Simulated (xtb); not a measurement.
xtb input (GFN1-xTB):

```bash
xtb mol.xyz --gfn 1 --sp --chrg 0 --uhf 2
```
mol.xyz:
```
4

Sb     0.00996895    -0.02853913     0.00453624
H     -1.73237680    -0.67159349    -0.02717580
H     -0.54625584     1.56382242    -0.24856653
H      1.77021627     0.56326655     0.04439416
```

Output:

```
-----------------------------------------------------------
     |                   =====================                   |
     |                           x T B                           |
     |                   =====================                   |
     |                         S. Grimme                         |
     |          Mulliken Center for Theoretical Chemistry        |
     |                    University of Bonn                     |
      -----------------------------------------------------------

   xtb is free software: you can redistribute it and/or modify it under
   the terms of the GNU Lesser General Public License as published by
   the Free Software Foundation, either version 3 of the License, or
   (at your option) any later version.

   xtb is distributed in the hope that it will be useful,
   but WITHOUT ANY WARRANTY; without even the implied warranty of
   MERCHANTABILITY or FITNESS FOR A PARTICULAR PURPOSE.  See the
   GNU Lesser General Public License for more details.

   Cite this work as:
   * C. Bannwarth, E. Caldeweyher, S. Ehlert, A. Hansen, P. Pracht,
     J. Seibert, S. Spicher, S. Grimme, WIREs Comput. Mol. Sci., 2020, 11,
     e01493. DOI: 10.1002/wcms.1493

   for GFN2-xTB:
   * C. Bannwarth, S. Ehlert and S. Grimme., J. Chem. Theory Comput., 2019,
     15, 1652-1671. DOI: 10.1021/acs.jctc.8b01176
   for GFN1-xTB:
   * S. Grimme, C. Bannwarth, P. Shushkov, J. Chem. Theory Comput., 2017,
     13, 1989-2009. DOI: 10.1021/acs.jctc.7b00118
   for GFN0-xTB:
   * P. Pracht, E. Caldeweyher, S. Ehlert, S. Grimme, ChemRxiv, 2019, preprint.
     DOI: 10.26434/chemrxiv.8326202.v1
   for GFN-FF:
   * S. Spicher and S. Grimme, Angew. Chem. Int. Ed., 2020, 59, 15665-15673.
     DOI: 10.1002/anie.202004239

   for ALPB and GBSA implicit solvation:
   * S. Ehlert, M. Stahn, S. Spicher, S. Grimme, J. Chem. Theory Comput.,
     2021, 17, 4250-4261. DOI: 10.1021/acs.jctc.1c00471

   for ddCOSMO and CPCM-X implicit solvation:
   * M. Stahn, S. Ehlert, S. Grimme, J. Phys. Chem. A,
     2023, XX, XXXX-XXXX. DOI: 10.1021/acs.jpca.3c04382

   for DFT-D4:
   * E. Caldeweyher, C. Bannwarth and S. Grimme, J. Chem. Phys., 2017,
     147, 034112. DOI: 10.1063/1.4993215
   * E. Caldeweyher, S. Ehlert, A. Hansen, H. Neugebauer, S. Spicher,
     C. Bannwarth and S. Grimme, J. Chem. Phys., 2019, 150, 154122.
     DOI: 10.1063/1.5090222
   * E. Caldeweyher, J.-M. Mewes, S. Ehlert and S. Grimme, Phys. Chem. Chem. Phys.
     2020, 22, 8499-8512. DOI: 10.1039/D0CP00502A

   for sTDA-xTB:
   * S. Grimme and C. Bannwarth, J. Chem. Phys., 2016, 145, 054103.
     DOI: 10.1063/1.4959605

   in the mass-spec context:
   * V. Asgeirsson, C. Bauer and S. Grimme, Chem. Sci., 2017, 8, 4879.
     DOI: 10.1039/c7sc00601b
   * J. Koopman and S. Grimme, ACS Omega 2019, 4, 12, 15120-15133.
     DOI: 10.1021/acsomega.9b02011

   for metadynamics refer to:
   * S. Grimme, J. Chem. Theory Comput., 2019, 155, 2847-2862
     DOI: 10.1021/acs.jctc.9b00143

   for SPH calculations refer to:
   * S. Spicher and S. Grimme, J. Chem. Theory Comput., 2021, 17, 1701-1714
     DOI: 10.1021/acs.jctc.0c01306

   for ONIOM refer to:
   * C. Plett, A. Katbashev, S. Ehlert, S. Grimme, M. Bursch,
     Phys. Chem. Chem. Phys., 2023, 25, 17860-17868. DOI: 10.1039/D3CP02178E

   for DIPRO refer to:
   * J. Kohn, N. Gildemeister, S. Grimme, D. Fazzi, A. Hansen,
     J. Chem. Phys., 2023, just accepted.

   for PTB refer to:
   * S. Grimme, M. Mueller, A. Hansen, J. Chem. Phys., 2023, 158, 124111.
     DOI: 10.1063/5.0137838

   with help from (in alphabetical order)
   P. Atkinson, C. Bannwarth, F. Bohle, G. Brandenburg, E. Caldeweyher
   M. Checinski, S. Dohm, S. Ehlert, S. Ehrlich, I. Gerasimov, C. Hölzer
   A. Katbashev, J. Kohn, J. Koopman, C. Lavigne, S. Lehtola, F. März, M. Müller,
   F. Musil, H. Neugebauer, J. Pisarek, C. Plett, P. Pracht, F. Pultar,
   J. Seibert, P. Shushkov, S. Spicher, M. Stahn, M. Steiner, T. Strunk,
   J. Stückrath, T. Rose, and J. Unsleber

   ID    Z sym.   atoms
    1   51 Sb     1
    2    1 H      2-4

           -------------------------------------------------
          |                Calculation Setup                |
           -------------------------------------------------

           -------------------------------------------------
          |                 G F N 1 - x T B                 |
           -------------------------------------------------

        Reference                      10.1021/acs.jctc.7b00118
      * Hamiltonian:
        H0-scaling (s, p, d)           1.850000    2.250000    2.000000
        zeta-weighting                 0.000000
      * Dispersion:
        s8                             2.400000
        a1                             0.630000
        a2                             5.000000
        s9                             0.000000
      * Repulsion:
        kExp                           1.500000
        rExp                           1.000000
      * Coulomb:
        alpha                          2.000000
        third order                    atomic
        anisotropic                    false
      * Halogen bond correction:
        rad-scale                      1.300000
        damping                        0.440000

          ...................................................
          :                      SETUP                      :
          :.................................................:
          :  # basis functions                  16          :
          :  # atomic orbitals                  15          :
          :  # shells                            9          :
          :  # electrons                         8          :
          :  # halogen bonds                     0          :
          :  max. iterations                   250          :
          :  Hamiltonian                  GFN1-xTB          :
          :  restarted?                      false          :
          :  GBSA solvation                  false          :
          :  PC potential                    false          :
          :  electronic temp.          300.0000000     K    :
          :  accuracy                    1.0000000          :
          :  -> integral cutoff          0.2500000E+02      :
          :  -> integral neglect         0.1000000E-07      :
          :  -> SCF convergence          0.1000000E-05 Eh   :
          :  -> wf. convergence          0.2000000E-04 e    :
          :  Broyden damping             0.4000000          :
          :  net charge                          0          :
          :  unpaired electrons                  2          :
          ...................................................

 iter      E             dE          RMSdq      gap      omega  full diag
   1     -3.9667897 -0.396679E+01  0.362E+00    3.76       0.0  T
   2     -3.9877640 -0.209743E-01  0.997E-01    3.97       1.0  T
   3     -3.9879305 -0.166518E-03  0.604E-01    3.95       1.0  T
   4     -3.9879377 -0.717281E-05  0.136E-02    3.95       3.7  T
   5     -3.9879381 -0.434290E-06  0.976E-04    3.95      51.2  T
   6     -3.9879381 -0.232946E-08  0.104E-04    3.95     482.2  T
   7     -3.9879381 -0.154854E-11  0.381E-06    3.95   13138.3  T

   *** convergence criteria satisfied after 7 iterations ***

         #    Occupation            Energy/Eh            Energy/eV
      -------------------------------------------------------------
         1        2.0000           -0.8241678             -22.4267
         2        2.0000           -0.4827694             -13.1368
         3        2.0000           -0.4499841             -12.2447
         4        1.0000           -0.3688820             -10.0378
         5        1.0000           -0.3171795              -8.6309 (HOMO)
         6                         -0.1719294              -4.6784 (LUMO)
         7                         -0.1193121              -3.2466
         8                         -0.1191881              -3.2433
         9                         -0.1191881              -3.2433
        10                         -0.0760797              -2.0702
       ...                                ...                  ...
        15                          0.4571554              12.4398
      -------------------------------------------------------------
                  HL-Gap            0.1452500 Eh            3.9525 eV
             Fermi-level           -0.3269937 Eh           -8.8980 eV

 transition dipole moment (au) for excitation:           4           5
     X       Y       Z
   0.0180  -0.0358  -0.2651  total (au/Debye):    0.268   0.681
 dE (eV)             :    1.407
 oscillator strength :  0.35035E-02

 SCC (total)                   0 d,  0 h,  0 min,  0.008 sec
 SCC setup                      ...        0 min,  0.000 sec (  2.069%)
 Dispersion                     ...        0 min,  0.000 sec (  1.113%)
 classical contributions        ...        0 min,  0.000 sec (  0.523%)
 integral evaluation            ...        0 min,  0.001 sec ( 12.660%)
 iterations                     ...        0 min,  0.002 sec ( 23.897%)
 molecular gradient             ...        0 min,  0.003 sec ( 40.648%)
 printout                       ...        0 min,  0.002 sec ( 18.742%)

         :::::::::::::::::::::::::::::::::::::::::::::::::::::
         ::                     SUMMARY                     ::
         :::::::::::::::::::::::::::::::::::::::::::::::::::::
         :: total energy              -3.983041865617 Eh    ::
         :: gradient norm              0.006824917550 Eh/a0 ::
         :: HOMO-LUMO gap              3.952454963817 eV    ::
         ::.................................................::
         :: SCC energy                -3.987938138590 Eh    ::
         :: -> electrostatic           0.004322954923 Eh    ::
         :: repulsion energy           0.005478764779 Eh    ::
         :: dispersion energy         -0.000582491805 Eh    ::
         :: halogen bond corr.         0.000000000000 Eh    ::
         :: add. restraining           0.000000000000 Eh    ::
         :: total charge               0.000000000000 e     ::
         :::::::::::::::::::::::::::::::::::::::::::::::::::::

           -------------------------------------------------
          |                Property Printout                |
           -------------------------------------------------

    * Orbital Energies and Occupations

         #    Occupation            Energy/Eh            Energy/eV
      -------------------------------------------------------------
         1        2.0000           -0.8241678             -22.4267
         2        2.0000           -0.4827694             -13.1368
         3        2.0000           -0.4499841             -12.2447
         4        1.0000           -0.3688820             -10.0378
         5        1.0000           -0.3171795              -8.6309 (HOMO)
         6                         -0.1719294              -4.6784 (LUMO)
         7                         -0.1193121              -3.2466
         8                         -0.1191881              -3.2433
         9                         -0.1191881              -3.2433
        10                         -0.0760797              -2.0702
        11                         -0.0677909              -1.8447
        12                         -0.0448184              -1.2196
        13                          0.1196330               3.2554
        14                          0.1296347               3.5275
        15                          0.4571554              12.4398
      -------------------------------------------------------------
                  HL-Gap            0.1452500 Eh            3.9525 eV
             Fermi-level           -0.3269937 Eh           -8.8980 eV

  Mulliken/CM5 charges         n(s)   n(p)   n(d)
     1Sb    0.16029  0.05404   1.935  2.647  0.258
Note: The following floating-point exceptions are signalling: IEEE_DENORMAL
normal termination of xtb
     2H    -0.04174 -0.01099   1.042  0.000  0.000
     3H    -0.07682 -0.03205   1.077  0.000  0.000
     4H    -0.04174 -0.01099   1.042  0.000  0.000

Wiberg/Mayer (AO) data.
largest (>0.10) Wiberg bond orders for each atom

 ---------------------------------------------------------------------------
     #   Z sym  total        # sym  WBO       # sym  WBO       # sym  WBO
 ---------------------------------------------------------------------------
     1  51 Sb   2.350 --     3 H    0.945     4 H    0.702     2 H    0.702
     2   1 H    0.884 --     1 Sb   0.702     4 H    0.156
     3   1 H    0.996 --     1 Sb   0.945
     4   1 H    0.884 --     1 Sb   0.702     2 H    0.156
 ---------------------------------------------------------------------------

Topologies differ in total number of bonds
Writing topology from bond orders to xtbtopo.mol

 dipole moment from electron density (au)
     X       Y       Z
   0.1660  -0.4752   0.0755  total (Debye):    1.294

           -------------------------------------------------
          | TOTAL ENERGY               -3.983041865617 Eh   |
          | GRADIENT NORM               0.006824917550 Eh/α |
          | HOMO-LUMO GAP               3.952454963817 eV   |
           -------------------------------------------------

------------------------------------------------------------------------
------------------------------------------------------------------------
 total:
 SCF:
```
